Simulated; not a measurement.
Np41+, configuration [Kr] 4d10 4f6.

All-electron calculation, non-relativistic Kohn-Sham, LB94 model potential, spin-polarised, spherical densities, point nucleus; open shells are filled with parallel spins first (spin-orbit coupling, left out, can overturn this in heavy ions); relativity is left out, which matters for an element this heavy. Program: a radial shooting solver on a logarithmic mesh with Libxc functionals.

Energy parts (Ry):
kinetic: 50758.7196
electron-nucleus: -113815.4776
Hartree: 13091.0607
(The LB94 potential has no energy functional, so no total or exchange-correlation energy is given.)

Orbitals (lengths in bohr, moments of r in powers of bohr):
| orbital | occ. | eigenvalue (Ry) | <r^2> |
|---|---|---|---|
| 1s up | 1 | -7689.630 | 0.0003525 |
| 1s down | 1 | -7689.631 | 0.0003525 |
| 2s up | 1 | -1437.479 | 0.005405 |
| 2s down | 1 | -1437.515 | 0.005405 |
| 2p up | 3 | -1395.830 | 0.003965 |
| 2p down | 3 | -1395.856 | 0.003965 |
| 3s up | 1 | -452.1875 | 0.03212 |
| 3s down | 1 | -451.9444 | 0.03205 |
| 3p up | 3 | -431.8574 | 0.02925 |
| 3p down | 3 | -431.6658 | 0.02919 |
| 3d up | 5 | -393.8587 | 0.02208 |
| 3d down | 5 | -393.7776 | 0.02203 |
| 4s up | 1 | -192.4952 | 0.1325 |
| 4s down | 1 | -191.6547 | 0.1329 |
| 4p up | 3 | -183.0367 | 0.1309 |
| 4p down | 3 | -182.1840 | 0.1313 |
| 4d up | 5 | -165.6490 | 0.1246 |
| 4d down | 5 | -164.7708 | 0.1251 |
| 4f up | 6 | -142.6375 | 0.1051 |
| 4f down | 0 | -141.7945 | 0.1054 |

The highest occupied level is 4f up at -1940.7 eV. The density falls to 0.001 e/bohr^3 at r = 0.97 bohr. The spin density at the nucleus is -1.53 e/bohr^3 (1s 0.05, 2s 0.84, 3s -16.04, 4s 13.62). The electron density at the nucleus is 5.805e+05 e/bohr^3. Summed over all electrons, <r^2> = 3.427 bohr^2, which gives a Langevin (diamagnetic) susceptibility term of -2.71 x 10^-6 cm^3/mol.

Cost: the run behind this took 0.32 s of wall time on one thread (processor not recorded).
